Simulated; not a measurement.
Reactions of CH$_{8}$AlClSi$_{2}$ (`C[SiH2][SiH]([AlH2])Cl`).

Computed with an electronic-structure code on PBE0-D4/def2-TZVP structures; ΔE is electronic, products minus reactants. CBS: MP2 limit from def2 TZ/QZ plus the TZ coupled-cluster correction, frozen cores. This one scheme is used for every species. Functionals use def2-TZVPP. B3LYP here is the variant with VWN-RPA as its local correlation; programs differ in this. Elements past krypton have def2 core potentials. For Te outer-core shells are correlated without core-valence functions, which leaves a few kJ/mol of doubt a bond. One conformer a species, not always the lowest. Close contacts that the SMILES don't draw, and that count in the energies: Al···F 2.00 Å in `FC[S][AlH2]`.

| reaction | CCSD(T)/CBS(def2) (kJ/mol) |
| --- | --- |
| `C[SiH2][SiH]([AlH2])Cl` + `OB(O)[TeH]` → `C[SiH2][Te]B(O)O` + `[AlH2][SiH2]Cl` | ? |
| `C[SiH2][SiH]([AlH2])Cl` + `NC[SiH2]F` → `C[SiH2][SiH](F)Cl` + `NC[SiH2][AlH2]` | 9 |
| `C[SiH2][SiH]([AlH2])Cl` + `BC(O)[SiH3]` → `BC(O)[SiH2]C` + `[AlH2][SiH]([SiH3])Cl` | ? |
| `C[SiH2][SiH]([AlH2])Cl` + `N[PH][AlH2]` → `C[SiH2]N[PH][AlH2]` + `[AlH2][SiH2]Cl` | -51 |
| `C[SiH2][SiH]([AlH2])Cl` + `CC(C)CN` → `C[CH]([AlH2])CN` + `C[SiH2][SiH](C)Cl` | ? |
| `C[SiH2][SiH]([AlH2])Cl` + `NC=O` → `C[SiH2]C(N)=O` + `[AlH2][SiH2]Cl` | 19 |
| `C[SiH2][SiH]([AlH2])Cl` + `CCCS` → `CCC[S][AlH2]` + `C[SiH2][SiH2]Cl` | -112 |
| `C[SiH2][SiH]([AlH2])Cl` + `C[SiH2]C` → `C[SiH2][CH2][AlH2]` + `C[SiH2][SiH2]Cl` | -5 |
| `C[SiH2][SiH]([AlH2])Cl` + `FCS` → `FC[S][AlH2]` + `C[SiH2][SiH2]Cl` | -119 |
| `C[SiH2][SiH]([AlH2])Cl` + `CCCCCC(C)C` → `CCCCCC(C)(C)C` + `[AlH2][SiH]([SiH3])Cl` | 34 |

Question: Fill in the missing values. (Estimate.)

Answer: the program gave: `C[SiH2][SiH]([AlH2])Cl` + `OB(O)[TeH]` → `C[SiH2][Te]B(O)O` + `[AlH2][SiH2]Cl`: -66.3 kJ/mol; `C[SiH2][SiH]([AlH2])Cl` + `BC(O)[SiH3]` → `BC(O)[SiH2]C` + `[AlH2][SiH]([SiH3])Cl`: -6.3 kJ/mol; `C[SiH2][SiH]([AlH2])Cl` + `CC(C)CN` → `C[CH]([AlH2])CN` + `C[SiH2][SiH](C)Cl`: -12.3 kJ/mol.

Largest T1 diagnostic: 0.016, for `NC=O`.

Wall times of runs on species here (6 to 29 atoms): PBE0-D4/def2-TZVPP single point (26 runs), 0.3 to 15 s each on 2 to 6 threads, plus one NVIDIA H100 GPU for 4 of the runs; PBE0-D4/def2-TZVP vibrational analysis (14 runs), 7 s to 7.8 min each on 2 to 4 threads. They ran on various AMD EPYC, Arm Neoverse and Intel Xeon processors (where recorded). Some hosts and some GPUs were shared, so the times are rough. The program was a development build.
